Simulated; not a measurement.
Two isomers of C2H5AlO: A = `O/C=[CH]\[AlH2]`, B = `[CH3][AlH][CH]=O`.

Computed with an electronic-structure code on PBE0-D4/def2-TZVP structures; ΔE is electronic, products minus reactants. CCSD(T)/CBS is the MP2 limit (def2-TZVPP, def2-QZVPP) plus CCSD(T) − MP2 in def2-TZVPP, frozen cores. DFT in def2-TZVPP. B3LYP here is the variant with VWN-RPA as its local correlation; programs differ in this. One conformer a species, not always the lowest.

Task: Which isomer does CCSD(T)/CBS put lower? Give the gap. (Estimate.)

Result: The calculation gave: B, by 0.6 kcal/mol.

Task: Give E(B) − E(A) in kcal/mol with CCSD/def2-TZVPP, PBE-D4, B3LYP, BLYP-D4, B2PLYP, CCSD(T)/def2-TZVPP, LDA (SPW92). (Estimate.)

Result: the program gave: CCSD/def2-TZVPP -1.3, PBE-D4 0.7, B3LYP -1.1, BLYP-D4 -1.1, B2PLYP -1.0, CCSD(T)/def2-TZVPP -0.8, LDA (SPW92) 6.6. The order is the other way round with PBE-D4, LDA (SPW92).

Task: Does the order hold for the free energy at 298.15 K (harmonic terms from PBE0-D4)? (Estimate.)

Result: the program gave: Yes: G(B) − G(A) = -4.1 kcal/mol, for one conformer each. Modes under 60 cm⁻¹, often nearly free rotors, make the harmonic entropy too high.

Largest T1 diagnostic: 0.014.

From BLYP to BHLYP (50 % exact exchange), in def2-TZVPP and without D4, E(B) − E(A) moves by +2.1 kcal/mol. At CCSD(T), def2-SVP lies −1.0 kcal/mol from the extrapolated value and def2-TZVPP −0.2 kcal/mol.

Wall times of runs on species here (9 atoms): BLYP-D4/def2-TZVPP single point (2 runs), 2.2 to 2.5 s each; PBE-D4/def2-TZVPP single point (2 runs), 2.8 to 3.1 s each; PBE0-D4/def2-TZVP relaxation (2 runs), 23 to 34 s each; PBE0-D4/def2-TZVP vibrational analysis (2 runs), 2.1 to 2.2 min each. They ran on 2 threads of Arm Neoverse V1. The hosts were shared with other jobs. The program was a development build.
